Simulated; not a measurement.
Values are calculated unless marked as measured or tabulated.
The fluorine ion F+, configuration [He] 2s2 2p4.

Level of theory: non-relativistic Kohn-Sham, PBE, spin-polarised, spherical densities, point nucleus; open shells are filled with parallel spins first (a radial shooting solver on a logarithmic mesh with Libxc functionals).

Energy parts (eV):
part                     energy
total                 -2694.195
kinetic                2688.246
electron-nucleus      -6311.202
Hartree                1194.916
exchange-correlation   -266.154

Orbitals (lengths in bohr, moments of r in powers of bohr; <r^-3> diverges for s and p1/2):
orbital,occ.,eigenvalue (eV),<r>,<r^-3>
1s up,1,-683.7026,0.1767,-
1s down,1,-682.0894,0.1763,-
2s up,1,-48.8813,0.9551,-
2s down,1,-44.9368,0.9752,-
2p up,3,-29.9163,0.9671,9.246
2p down,1,-25.9748,1.011,8.702

The highest occupied level is 2p down at -25.975 eV. Spin moment in Bohr magnetons: 2. Summed over all electrons, <r^2> = 7.249 bohr^2, which gives a Langevin (diamagnetic) susceptibility term of -5.74 x 10^-6 cm^3/mol. For comparison, the ionisation energy in NIST's Atomic Spectra Database is 34.971 eV (measured). In exact Kohn-Sham theory the highest level is minus the ionisation energy, but local and semilocal functionals leave it too shallow, through self-interaction and a potential that decays too fast; potentials with the right tail come closer. The spin density at the nucleus is -0.0209 e/bohr^3 (1s -0.6172, 2s 0.5963), a Fermi contact field of -1.1 T. The electron density at the nucleus is 451.9 e/bohr^3.

The calculation behind this took 0.1 s (wall time) on one thread (processor not recorded).
